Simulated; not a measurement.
Born–Oppenheimer molecular dynamics of BH$_{6}$OSi$_{2}$ (10 atoms, charge 1, multiplicity 1). It starts from a relaxed structure.

The calculation used RKS revPBE/6-31G.

```json
{
  "ensemble": "NVT, Langevin thermostat",
  "time step": "0.5 fs",
  "steps asked": "500",
  "set temperature": "100 K",
  "friction": "0.05 /fs",
  "seed": "329711"
}
```

Frames 5 fs apart, positions in Å, forces in eV/Å.

Velocities at 60.0 fs (Å/ps):

```
Si 0.30 0.07 2.34
B -3.07 -1.16 -0.32
O 3.30 -1.10 0.33
Si -2.43 3.76 -0.04
H -4.00 17.30 -8.96
H -3.35 -7.04 5.07
H 13.50 -12.24 4.69
H -7.19 12.69 1.93
H -8.19 9.15 3.14
H -3.63 -7.16 -5.45
```

```xyz
10
Properties=species:S:1:pos:R:3:forces:R:3 time_fs=60.0 energy_less_start_eV=0.065 T=94
Si -1.395 1.415 0.208 0.60 0.29 -0.43
B 0.624 1.440 0.049 -0.82 0.02 -0.25
O 0.144 0.113 0.088 0.36 0.02 0.04
Si 0.775 -1.630 -0.181 0.00 -0.02 0.27
H -2.233 1.125 -1.006 -0.06 0.04 0.05
H -2.005 1.221 1.533 -0.35 -0.14 0.49
H 1.681 1.922 -0.168 0.24 -0.05 0.13
H 0.034 -1.968 -1.430 0.07 -0.11 -0.21
H 0.267 -2.374 1.023 0.08 0.05 -0.02
H 2.265 -1.404 -0.248 -0.13 -0.10 -0.07
10
Properties=species:S:1:pos:R:3:forces:R:3 time_fs=65.0 energy_less_start_eV=0.059 T=150
Si -1.394 1.415 0.218 -0.35 0.06 0.05
B 0.599 1.441 0.043 0.39 0.23 -0.05
O 0.168 0.110 0.092 -0.27 0.09 -0.05
Si 0.755 -1.615 -0.183 -0.06 -0.34 0.10
H -2.264 1.181 -1.029 0.25 0.05 0.49
H -2.025 1.179 1.593 0.09 0.04 -0.45
H 1.717 1.849 -0.096 -0.26 0.08 0.06
H 0.018 -1.929 -1.456 0.13 -0.12 0.03
H 0.235 -2.314 1.046 0.08 -0.02 -0.12
H 2.245 -1.449 -0.265 0.00 -0.06 -0.05
10
Properties=species:S:1:pos:R:3:forces:R:3 time_fs=70.0 energy_less_start_eV=0.117 T=83
Si -1.394 1.410 0.215 -0.49 0.12 1.00
B 0.572 1.444 0.031 0.54 0.15 0.16
O 0.184 0.110 0.087 -0.79 -0.07 -0.21
Si 0.736 -1.607 -0.184 0.40 -0.67 0.08
H -2.308 1.254 -0.958 -0.06 -0.12 -0.15
H -2.026 1.127 1.606 0.29 0.15 -0.71
H 1.691 1.793 -0.049 0.25 0.51 -0.09
H 0.050 -1.947 -1.487 0.06 -0.05 0.20
H 0.221 -2.286 1.068 0.06 0.01 -0.28
H 2.247 -1.490 -0.271 -0.26 -0.03 0.00
10
Properties=species:S:1:pos:R:3:forces:R:3 time_fs=75.0 energy_less_start_eV=0.125 T=96
Si -1.395 1.401 0.212 0.04 0.48 -0.01
B 0.569 1.461 0.019 0.90 0.34 0.05
O 0.188 0.122 0.079 -0.75 -0.14 -0.30
Si 0.719 -1.604 -0.184 0.62 -0.31 -0.37
H -2.355 1.290 -0.917 -0.08 -0.17 -0.35
H -1.980 1.109 1.528 -0.23 -0.11 0.57
H 1.692 1.846 -0.086 -0.18 0.27 -0.03
H 0.118 -1.973 -1.502 -0.22 -0.04 -0.02
H 0.203 -2.242 1.032 -0.28 -0.37 0.40
H 2.208 -1.524 -0.267 0.17 0.06 0.06
10
Properties=species:S:1:pos:R:3:forces:R:3 time_fs=80.0 energy_less_start_eV=0.092 T=141
Si -1.402 1.386 0.213 -0.33 0.46 -0.14
B 0.578 1.479 0.002 -0.09 0.18 0.09
O 0.186 0.132 0.064 -0.32 -0.03 -0.35
Si 0.705 -1.608 -0.186 0.53 -0.52 -0.54
H -2.379 1.297 -0.957 0.32 -0.16 0.20
H -1.986 1.058 1.548 -0.08 -0.03 0.14
H 1.641 1.970 -0.140 0.21 0.08 -0.03
H 0.120 -2.004 -1.529 -0.14 0.10 0.32
H 0.172 -2.254 1.038 -0.17 -0.18 0.16
H 2.200 -1.558 -0.293 0.06 0.09 0.14
10
Properties=species:S:1:pos:R:3:forces:R:3 time_fs=85.0 energy_less_start_eV=0.103 T=103
Si -1.410 1.373 0.211 -0.30 0.21 0.65
B 0.584 1.504 -0.005 -0.05 0.14 -0.10
O 0.184 0.145 0.045 0.11 0.09 -0.26
Si 0.696 -1.624 -0.192 0.33 -0.48 -0.26
H -2.348 1.270 -0.984 0.19 -0.15 0.22
H -1.980 0.978 1.594 0.15 0.21 -0.65
H 1.631 2.062 -0.214 -0.25 -0.32 0.16
H 0.062 -1.963 -1.533 0.03 0.06 0.34
H 0.082 -2.306 1.018 0.15 0.16 -0.25
H 2.217 -1.602 -0.286 -0.36 0.07 0.17
10
Properties=species:S:1:pos:R:3:forces:R:3 time_fs=90.0 energy_less_start_eV=0.078 T=135
Si -1.419 1.363 0.211 0.30 0.31 0.10
B 0.576 1.524 -0.018 -0.42 -0.15 -0.04
O 0.187 0.164 0.030 0.27 -0.17 -0.22
Si 0.692 -1.642 -0.204 0.05 0.30 -0.32
H -2.327 1.200 -0.968 -0.07 -0.10 -0.12
H -1.958 0.915 1.526 -0.20 0.05 0.21
H 1.603 2.081 -0.236 0.09 -0.11 0.10
H -0.011 -1.919 -1.501 0.09 -0.06 -0.05
H 0.044 -2.306 0.953 -0.07 -0.10 0.31
H 2.194 -1.631 -0.237 -0.05 0.04 0.01
10
Properties=species:S:1:pos:R:3:forces:R:3 time_fs=95.0 energy_less_start_eV=0.111 T=101
Si -1.434 1.361 0.213 0.27 0.18 0.23
B 0.558 1.533 -0.029 -0.28 -0.11 -0.07
O 0.197 0.179 0.014 0.01 -0.64 -0.11
Si 0.689 -1.657 -0.215 -0.68 0.70 -0.06
H -2.342 1.125 -0.952 -0.09 -0.05 -0.14
H -1.959 0.907 1.541 -0.13 0.10 0.09
H 1.593 2.059 -0.245 0.20 0.12 0.07
H -0.041 -1.883 -1.495 0.15 -0.14 -0.28
H -0.003 -2.316 0.916 -0.08 -0.11 0.37
H 2.153 -1.620 -0.164 0.64 -0.04 -0.09
10
Properties=species:S:1:pos:R:3:forces:R:3 time_fs=100.0 energy_less_start_eV=0.140 T=105
Si -1.452 1.358 0.209 -0.49 -0.25 0.16
B 0.534 1.534 -0.034 0.48 -0.11 -0.26
O 0.215 0.171 0.008 -0.38 -0.41 0.01
Si 0.687 -1.661 -0.221 -0.52 0.61 0.00
H -2.389 1.032 -0.985 0.44 0.16 0.55
H -2.002 0.968 1.600 0.15 0.21 -0.58
H 1.605 2.031 -0.251 -0.31 0.09 0.16
H -0.045 -1.875 -1.532 0.39 -0.12 0.11
H -0.044 -2.285 0.932 0.10 -0.04 0.04
H 2.175 -1.608 -0.112 0.13 -0.13 -0.17
10
Properties=species:S:1:pos:R:3:forces:R:3 time_fs=105.0 energy_less_start_eV=0.119 T=107
Si -1.469 1.353 0.204 0.46 -0.02 -0.06
B 0.509 1.532 -0.031 0.05 -0.87 -0.14
O 0.232 0.147 -0.001 -0.68 0.43 0.04
Si 0.684 -1.660 -0.224 0.13 0.51 0.66
H -2.345 0.970 -0.950 -0.10 0.03 -0.06
H -1.983 1.054 1.570 -0.20 -0.06 0.20
H 1.568 2.018 -0.183 0.26 0.44 0.00
H 0.012 -1.909 -1.520 0.02 -0.21 -0.38
H -0.056 -2.247 0.958 0.22 -0.05 -0.16
H 2.191 -1.593 -0.140 -0.16 -0.21 -0.11
10
Properties=species:S:1:pos:R:3:forces:R:3 time_fs=110.0 energy_less_start_eV=0.095 T=74
Si -1.476 1.344 0.195 0.54 0.14 0.54
B 0.507 1.516 -0.030 0.34 -0.34 -0.02
O 0.243 0.136 -0.014 -0.65 0.35 0.03
Si 0.686 -1.655 -0.217 0.39 0.25 -0.29
H -2.339 0.924 -0.930 -0.33 -0.09 -0.32
H -1.984 1.109 1.602 -0.08 -0.06 -0.19
H 1.559 2.072 -0.077 -0.10 0.10 -0.07
H 0.078 -1.955 -1.565 0.07 -0.05 0.12
H -0.019 -2.239 0.949 -0.12 -0.21 0.22
H 2.190 -1.644 -0.155 -0.07 -0.09 -0.02
10
Properties=species:S:1:pos:R:3:forces:R:3 time_fs=115.0 energy_less_start_eV=0.112 T=47
Si -1.477 1.336 0.188 0.05 0.13 -0.25
B 0.513 1.496 -0.040 0.46 0.39 0.20
O 0.249 0.129 -0.021 -0.56 0.00 -0.05
Si 0.689 -1.654 -0.216 0.95 -0.05 -0.42
H -2.382 0.916 -0.966 0.18 0.09 0.29
H -2.001 1.134 1.587 -0.09 -0.14 -0.07
H 1.542 2.129 -0.013 -0.35 -0.29 -0.18
H 0.153 -2.001 -1.585 -0.05 0.06 0.19
H -0.018 -2.244 0.944 -0.17 -0.19 0.23
H 2.216 -1.678 -0.161 -0.43 0.00 0.05
```

Of the whole run (250 fs, mean temperature of the second half 100 K): A run of 0.25 ps of so small a system gives no equilibrium averages. Limits of this set-up: no polarisation functions, the dipole of an ion depends on the origin.

Run time: 12 min on 1 thread of Arm Neoverse V2, on a shared host, peak memory 0.09 GiB.
